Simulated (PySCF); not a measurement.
Al2(mu-F)2(H)4 (Al2F2H4), SMILES [F][AlH2].[F][AlH2] (of the two monomers; the molecule is their bridged dimer), neutral, multiplicity 1.

Coordinates come from a PBE-D3(BJ)/def2-SVP optimisation. The isomer is the one that the SMILES or the coordinates give; other isomers of the formula were not compared.

Calculation: PBE-D3(BJ)/def2-SVP run with PySCF 2.14.0.

Frequencies are harmonic and unscaled.

Computed vibrational spectrum:
| mode | ν (cm⁻¹) | IR (km/mol) | moving atoms (share of kinetic energy) |
|---|---|---|---|
| 1 | 113 | 0.4 | F 47 %, H 29 %, Al 24 % |
| 2 | 347 | 0.0 | Al 59 %, F 33 % |
| 3 | 390 | 0.0 | H 100 % |
| 4 | 401 | 0.0 | F 58 %, Al 38 % |
| 5 | 428 | 0.0 | H 87 %, F 13 % |
| 6 | 472 | 1.0 | F 55 %, Al 25 %, H 20 % |
| 7 | 480 | 0.0 | H 86 %, Al 14 % |
| 8 | 548 | 299.7 | F 60 %, Al 39 % |
| 9 | 568 | 0.0 | F 67 %, Al 29 % |
| 10 | 569 | 195.3 | H 73 %, Al 14 %, F 13 % |
| 11 | 640 | 0.0 | H 87 %, F 12 % |
| 12 | 717 | 512.0 | H 76 %, Al 19 % |
| 13 | 725 | 495.3 | H 96 % |
| 14 | 761 | 0.0 | H 90 %, Al 10 % |
| 15 | 1918 | 137.0 | H 99 % |
| 16 | 1926 | 0.0 | H 99 % |
| 17 | 1937 | 0.0 | H 94 % |
| 18 | 1942 | 450.3 | H 94 % |
